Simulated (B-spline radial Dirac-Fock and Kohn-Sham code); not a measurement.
EELS cross sections of the Ac N6 edge

System: the Ac atom in the configuration 1s2 2s2 2p6 3s2 3p6 3d10 4s2 4p6 4d10 4f14 5s2 5p6 5d10 6s2 6p6 6d1 7s2. The computed values come from a radial B-spline solver: the first Born approximation with generalised oscillator strengths from a Dirac-Hartree-Slater potential (longitudinal and transverse terms; continuum final states only, so no white lines or fine structure). The edge is taken at 319.0 eV (tabulated value).

Partial cross sections σ(β, Δ) in barn, integrated over a window Δ above the edge and up to the collection semi-angle β, for parallel illumination:

```csv
E₀ (kV),β (mrad),Δ = 25 eV,Δ = 50 eV,Δ = 100 eV,Δ = 200 eV,Δ = 300 eV
60,5,?,?,?,?,?
60,20,353,1070,5240,17700,27100
80,5,111,360,1840,5900,8640
80,10,198,635,3260,10900,16500
100,10,191,611,3140,10600,16200
100,20,308,916,4390,15000,23300
120,50,484,1280,5180,17100,27000
120,100,530,1380,5390,17500,27800
200,5,113,371,1950,6620,10100
200,10,173,543,2760,9490,14700
200,20,268,764,3490,11900,18700
200,50,379,1000,4060,13400,21200
300,10,171,523,2610,9010,14100
300,20,255,712,3150,10700,16900
```

Task: Give the row for 60 kV and 5 mrad.

Result: 106 b for 25 eV, 342 b for 50 eV, 1720 b for 100 eV, 5370 b for 200 eV, 7760 b for 300 eV.
